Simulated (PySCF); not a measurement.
Species: C6H9FO2.
Numbering: `[F:1][C@@:2]1([CH:3]2[CH2:4][CH2:5]2)[CH2:6][O:7][CH2:8][O:9]1` (hydrogens: H10 on C3; H11, H12 on C4; H13, H14 on C5; H15, H16 on C6; H17, H18 on C8)

Computed with PySCF at wB97X-D/def2-SVPD, non-relativistic, on one gas-phase PBE0-D3(BJ)/def2-SVP geometry that isn't relaxed in the solvent. The solvent is an IEF-PCM continuum (van der Waals radii × 1.2), and excitations are vertical TDDFT with non-equilibrium linear response and a frozen core. Only the electrostatic response of the medium enters.

Gas-phase singlets (H = HOMO, L = LUMO):

```
state  E (eV)  λ (nm)      f           leading configurations
   S1   7.889     157  0.010               H→L 61%, H→L+1 23%
   S2   8.505     146  0.002  H-1→L 25%, H-2→L 16%, H→L+1 14%
   S3   8.639     144  0.003  H-1→L 30%, H→L+4 23%, H-2→L 12%
   S4   8.746     142  0.014  H→L+4 22%, H-2→L 18%, H→L+3 10%
   S5   8.771     141  0.002  H→L+5 25%, H→L+1 20%, H→L+2 13%
```

Task: Give the list for chloroform (ε = 4.711), n² = 2.09.

Result: 
```json
{"state": "S1", "E (eV)": "7.893", "λ (nm)": "157", "f": "0.009", "leading configurations": "H→L 66%, H→L+1 16%", "change by rank (eV)": "+0.004"}
{"state": "S2", "E (eV)": "8.591", "λ (nm)": "144", "f": "0.004", "leading configurations": "H-2→L 13%, H→L+4 13%, H→L 12%", "change by rank (eV)": "+0.086"}
{"state": "S3", "E (eV)": "8.665", "λ (nm)": "143", "f": "0.007", "leading configurations": "H-1→L 33%, H→L+4 22%, H→L+2 12%", "change by rank (eV)": "+0.026"}
{"state": "S4", "E (eV)": "8.812", "λ (nm)": "141", "f": "0.020", "leading configurations": "H-2→L 24%, H→L+3 12%, H-2→L+1 11%", "change by rank (eV)": "+0.066"}
{"state": "S5", "E (eV)": "8.862", "λ (nm)": "140", "f": "0.035", "leading configurations": "H→L+3 44%, H→L+6 11%, H→L+7 8%", "change by rank (eV)": "+0.091"}
```

Task: How do the frontier levels move from gas to chloroform?

Result: 
| orbital | gas (eV) | solvent (eV) | change (eV) | Löwdin shares, gas | Löwdin shares, solvent |
| --- | --- | --- | --- | --- | --- |
| LUMO+2 | 2.84 | 2.92 | +0.08 | C5 16 %, H14 15 %, O9 9 %, H15 7 % | O9 16 %, C5 15 %, H14 10 %, O7 9 % |
| LUMO+1 | 2.77 | 2.87 | +0.10 | C4 15 %, C8 15 %, H11 11 %, O7 10 % | C4 19 %, H11 11 %, O7 10 %, H12 10 % |
| LUMO | 2.34 | 2.45 | +0.11 | C6 12 %, C4 10 %, C8 9 %, H16 9 % | C8 13 %, C6 12 %, O7 9 %, H16 7 % |
| HOMO | -9.81 | -9.78 | +0.03 | O7 44 %, C8 11 %, C6 8 %, O9 8 % | O7 43 %, C8 10 %, C6 9 %, O9 8 % |
| HOMO-1 | -10.42 | -10.36 | +0.06 | C5 26 %, C3 17 %, O9 11 %, C4 11 % | C5 28 %, C3 19 %, C4 12 %, O9 9 % |
| HOMO-2 | -10.62 | -10.54 | +0.08 | C4 28 %, C3 23 %, C5 12 %, O9 10 % | C4 30 %, C3 22 %, C5 13 %, O9 8 % |
| HOMO-3 | -11.20 | -11.22 | -0.02 | O9 37 %, O7 13 %, C4 11 %, C5 10 % | O9 41 %, O7 15 %, C5 8 %, C4 8 % |

The HOMO–LUMO gap goes from 12.15 to 12.23 eV.

Run times: of two timed runs behind this (TDDFT wB97X-D/def2-SVPD; inputs of 18 atoms), the shorter took 2.1 min of wall time and the longer 13 min, on one thread of Arm Neoverse N1. The hosts were shared, so the times are rough.
